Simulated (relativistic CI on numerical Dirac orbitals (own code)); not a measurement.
Forbidden lines of Ra LXXIX

These numbers are calculated, not measured: Dirac-Coulomb-Breit CI, separate exchange-only KLI orbitals for each configuration, a model potential for QED, unscaled Slater integrals (own radial code, finite nucleus).

Configuration list (outside the closed core 1s2): 2s²2p⁶, 2s²2p⁵3s, 2s²2p⁵3p, 2s²2p⁵3d, 2s2p⁶3s, 2s2p⁶3p, 2s2p⁶3d, 2s²2p⁵4s, 2s²2p⁵4p, 2s²2p⁵4d, 2s²2p⁵4f, 2s²2p⁴3s², 2s²2p⁴3s3p, 2s²2p⁴3s3d, 2s²2p⁴3p², 2s2p⁶4s. Levels of other configurations are missing.

```tsv
λ vac (nm)	Lower	Upper	Type	A (s⁻¹)	gf	Branching (%)
0.05998	2s²2p⁶ ¹S0 [1]	2s²2p⁵4f ³F2 [74]	E2	1.34e+13	3.60e-03	2.3
0.07061	2s²2p⁶ ¹S0 [1]	2s²2p⁵4f ¹D2 [59]	E2	2.16e+13	8.06e-03	3.7
0.07263	2s²2p⁶ ¹S0 [1]	2s2p⁶3d ¹D2 [41]	E2	4.09e+13	1.62e-02	27.1
0.07351	2s²2p⁶ ¹S0 [1]	2s2p⁶3d ³D2 [35]	E2	2.07e+13	8.37e-03	13.4
0.07554	2s²2p⁶ ¹S0 [1]	2s²2p⁵3d ³P°2 [30]	M2	1.87e+11	8.01e-05	12.6
0.07744	2s²2p⁶ ¹S0 [1]	2s²2p⁵3p ³D2 [26]	E2	3.49e+12	1.57e-03	27.1
0.09343	2s²2p⁶ ¹S0 [1]	2s²2p⁵3d ¹D°2 [15]	M2	5.35e+11	3.50e-04	55.5
0.09627	2s²2p⁶ ¹S0 [1]	2s²2p⁵3p ³P2 [8]	E2	2.77e+12	1.92e-03	22.6
0.10342	2s²2p⁶ ¹S0 [1]	2s²2p⁵3p ³D2 [5]	E2	2.71e+12	2.18e-03	98.3
0.10342	2s²2p⁶ ¹S0 [1]	2s²2p⁵3p ³P1 [4]	M1	2.08e+11	1.00e-04	80.6
0.10517	2s²2p⁶ ¹S0 [1]	2s²2p⁵3s ³P°2 [2]	M2	2.18e+10	1.81e-05	100.0
0.38722	2s²2p⁵3p ³P1 [4]	2s²2p⁵3p ³P0 [21]	M1	2.70e+11	6.08e-04	21.3
0.39274	2s²2p⁵3d ³F°4 [14]	2s²2p⁵3d ³F°3 [31]	M1	1.73e+11	2.80e-03	24.1
0.39429	2s²2p⁵3d ³F°3 [11]	2s²2p⁵3d ³F°2 [28]	M1	1.88e+11	2.19e-03	2.7
0.39441	2s²2p⁵3d ¹D°2 [15]	2s²2p⁵3d ³P°2 [30]	M1	1.04e+11	1.21e-03	7.0
0.39550	2s²2p⁵3d ³D°3 [16]	2s²2p⁵3d ³F°3 [31]	M1	7.40e+10	1.21e-03	10.3
0.39554	2s²2p⁵3p ³D2 [5]	2s²2p⁵3p ³D1 [20]	M1	2.21e+11	1.56e-03	59.9
0.39576	2s²2p⁵3s ¹P°1 [3]	2s²2p⁵3s ³P°0 [18]	M1	2.66e+11	6.26e-04	77.7
0.39595	2s²2p⁵3d ³D°3 [16]	2s²2p⁵3d ³P°2 [30]	M1	8.26e+10	9.71e-04	5.6
0.40035	2s²2p⁵3d ¹P°1 [17]	2s²2p⁵3d ³P°2 [30]	M1	7.79e+10	9.36e-04	5.2
```

Terms are leading LS components. Brackets give the number of a level in order of energy, since labels repeat. The list gives strong lines, with weight on those to low levels, among the lowest 77 of 231 levels, so that lines to higher ones, which can be the strongest, are missing. Levels whose partners in the same complex of configurations lie outside the list can be far off, and so can their lines. Rates are taken at the computed energies, electric ones in the length gauge.

At this charge energies of transitions that change n are usually good to better than 1 %, and those within a shell (Δn = 0) to a few per cent.

LS names give the leading component of a level, which can be under half, so a name can repeat, a term be missing and a line seem to break the LS rules.

Run time: the calculation behind this took 0.43 s (wall time) on one thread (processor not recorded).
